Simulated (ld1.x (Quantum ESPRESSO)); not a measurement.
## Pseudopotential generation for Cf: PAW, LDA (PZ), scalar-relativistic.

ld1.x (Quantum ESPRESSO) 7.5 input, shortened:

```
&input
   title='Cf', zed=98., rel=1, dft='PZ', iswitch=3,
   config='[Rn] 5f9 6d1 7s2 7p0'
 /
 &inputp
   pseudotype=3, lpaw=.true., tm=.true., lloc=-2, rcloc=2.30,
   nlcc=.true., new_core_ps=.true., rcore=1.20,
   which_augfun='BESSEL', rmatch_augfun=1.25
 /
8
6S  1  0   2.00   0.00  1.75  1.90  0.0
7S  2  0   2.00   0.00  1.75  1.90  0.0
6P  2  1   6.00   0.00  2.15  2.55  0.0
7P  3  1   0.00   0.00  2.15  2.55  0.0
6D  3  2   1.00   0.00  3.35  3.55  0.0
6D  3  2   0.00   0.40  3.35  3.55  0.0
5F  4  3   9.00   0.00  1.35  1.65  0.0
5F  4  3   0.00   2.15  1.35  1.65  0.0
 &test
   configts(1)='5f9 6s2 6p6 6d1 7s2 7p0'
 /
```

All-electron outer shells of the reference configuration (LDA (PZ), scalar-relativistic, ld1.x):

```csv
shell,level (eV),outermost node (bohr),outermost maximum (bohr)
5p,-267.56,0.37,0.63
5d,-131.64,0.39,0.71
6s,-60.36,0.69,1.18
6p,-27.27,0.79,1.42
5f,-8.42,0.38,0.86
7s,-4.88,1.54,3.13
6d,-1.99,0.94,2.20
7p,-1.17,1.99,4.72
```

Task: Estimate the cutoffs (Ry, on a coarse ladder) from which the occupation-weighted sum of valence levels, in a spherical-Bessel basis at the reference potential, stays within 10 and 1 mRy of its value at 400 Ry.

Result: 70 Ry and 110 Ry.

Task: What does a ghost test show?

Result: No extra level below or beside the all-electron valence levels (s, p, d, f tested). The logarithmic derivative shows an extra or strongly shifted pseudo pole above the reference energy (d near 1.75 Ry).

Task: Is the overlap operator S = 1 + Σ q|β⟩⟨β| positive definite (Bessel basis up to 400 Ry)?

Result: Yes: its lowest eigenvalue is 0.09 (p channel).

Task: Which valence shell sets the plane-wave cutoff?

Result: 5f: its level needs 70 Ry to come within 1 mRy, against 18 Ry for 7s.

Task: Tests: 5f10 6s2 6p6 6d0 7s2 7p0; 5f10 6s2 6p6 6d0 7s1 7p0; 5f10 6s2 6p6 6d0 7s0 7p0; 5f10 6s1 6p6 6d0 7s2 7p0; 5f10 6s2 6p6 6d0 7s1 7p1; 5f10 6s2 6p6 6d1 7s0 7p0; 5f10 6s2 6p6 6d1 7s1 7p0. Which has the largest error in its energy relative to the reference configuration, and how large is it?

Result: 5f10 6s1 6p6 6d0 7s2 7p0, with -138 meV (all-electron minus pseudo) on +57.28 eV.

Cost: the calculation behind this needed 3.4 s of wall time on one thread (processor not recorded).
